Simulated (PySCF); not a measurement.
The aim was a calculation of CH₃FMg (SMILES [CH3][Mg][F]), singlet, geometry from GFN2-xTB (such geometries of metal compounds can be far from the true shape) with CASSCF(6,4)/6-31G* in PySCF.

Here is a job for PySCF.
```python
from pyscf import gto, scf, mcscf
import numpy

mol = gto.Mole()
mol.atom = '''
    Mg    0.465873    0.322742   -0.190490
    F    -0.947601    0.926816   -0.963226
    C     0.343908   -1.265897    1.143155
    H     0.248589   -2.183606    0.572098
    H    -0.566449   -1.100739    1.710473
    H     1.192337   -1.334516    1.813409
'''
mol.basis = '6-31g*'
mol.charge = 0
mol.spin = 0
mol.verbose = 4
mol.build()

mf = scf.RHF(mol)
mf.kernel()
mc = mcscf.CASSCF(mf, 53, 6)
mc.fix_spin_(ss=0.0)
mc.kernel()
occ = numpy.linalg.eigvalsh(mc.fcisolver.make_rdm1(mc.ci, mc.ncas, mc.nelecas))[::-1]
ss = mc.fcisolver.spin_square(mc.ci, mc.ncas, mc.nelecas)[0]
print('natural occupations', occ.round(4), ' <S^2>', round(ss, 4))
```

What the program printed (banner, timings and long lists left out):

```
method = RHF
initial guess = minao
damping factor = 0
level_shift factor = 0
DIIS = <class 'pyscf.scf.diis.CDIIS'>
diis_start_cycle = 1
diis_space = 8
diis_damp = 0
SCF conv_tol = 1e-09
SCF conv_tol_grad = None
SCF max_cycles = 50
direct_scf = True
direct_scf_tol = 1e-13
Set gradient conv threshold to 3.16228e-05
Initial guess from minao.
init E= -338.499548580669
  HOMO = -0.307930494118202  LUMO = -0.0716598735816221  gap/eV = 6.42925
cycle= 1 E= -338.590426231783  delta_E= -0.0909  |g|= 0.616  |ddm|=  1.8
  HOMO = -0.34949684245776  LUMO = 0.00224739445735622  gap/eV = 9.57145
cycle= 2 E= -338.647312378854  delta_E= -0.0569  |g|= 0.423  |ddm|= 0.646
  HOMO = -0.350837220646889  LUMO = 0.00664914136860206  gap/eV = 9.72770
cycle= 3 E= -338.675372946229  delta_E= -0.0281  |g|= 0.0343  |ddm|= 0.23
  HOMO = -0.349009488738207  LUMO = 0.00802507004332842  gap/eV = 9.71541
cycle= 4 E= -338.676500642945  delta_E= -0.00113  |g|= 0.008  |ddm|= 0.0827
  HOMO = -0.35027187194524  LUMO = 0.00697591622932592  gap/eV = 9.72121
cycle= 5 E= -338.676590844114  delta_E= -9.02e-05  |g|= 0.00322  |ddm|= 0.0252
  HOMO = -0.349704803062955  LUMO = 0.00676990188880033  gap/eV = 9.70017
cycle= 6 E= -338.676599331017  delta_E= -8.49e-06  |g|= 0.00103  |ddm|= 0.00703
  HOMO = -0.35006075608889  LUMO = 0.00660122586029965  gap/eV = 9.70527
cycle= 7 E= -338.676600556995  delta_E= -1.23e-06  |g|= 0.000311  |ddm|= 0.00285
  HOMO = -0.350031861041316  LUMO = 0.00655827453336766  gap/eV = 9.70331
cycle= 8 E= -338.67660064472  delta_E= -8.77e-08  |g|= 5.37e-05  |ddm|= 0.000789
  HOMO = -0.350030191709772  LUMO = 0.00655569182664228  gap/eV = 9.70320
cycle= 9 E= -338.676600647667  delta_E= -2.95e-09  |g|= 1.27e-05  |ddm|= 0.000144
  HOMO = -0.350030003971075  LUMO = 0.00655479361153555  gap/eV = 9.70317
cycle= 10 E= -338.676600647809  delta_E= -1.42e-10  |g|= 2.14e-06  |ddm|= 3.17e-05
  HOMO = -0.350029837008335  LUMO = 0.00655489945000554  gap/eV = 9.70316
Extra cycle  E= -338.676600647813  delta_E= -3.52e-12  |g|= 9.09e-07  |ddm|= 3.54e-06
converged SCF energy = -338.676600647813
Traceback (most recent call last):
  File "input.py", line 23, in <module>
  File "site-packages/pyscf/mcscf/mc1step.py", line 870, in kernel
  File "site-packages/pyscf/mcscf/casci.py", line 878, in check_sanity
AssertionError
```

**Question.** Diagnose this run.

**Answer.** The active space reaches past the basis. The run stops with an error: `AssertionError`. Mend: 4 orbitals.
```diff
 mf.kernel()
-mc = mcscf.CASSCF(mf, 53, 6)
+mc = mcscf.CASSCF(mf, 4, 6)
 mc.fix_spin_(ss=0.0)
```
The mended run converges to -338.69406 Eh.
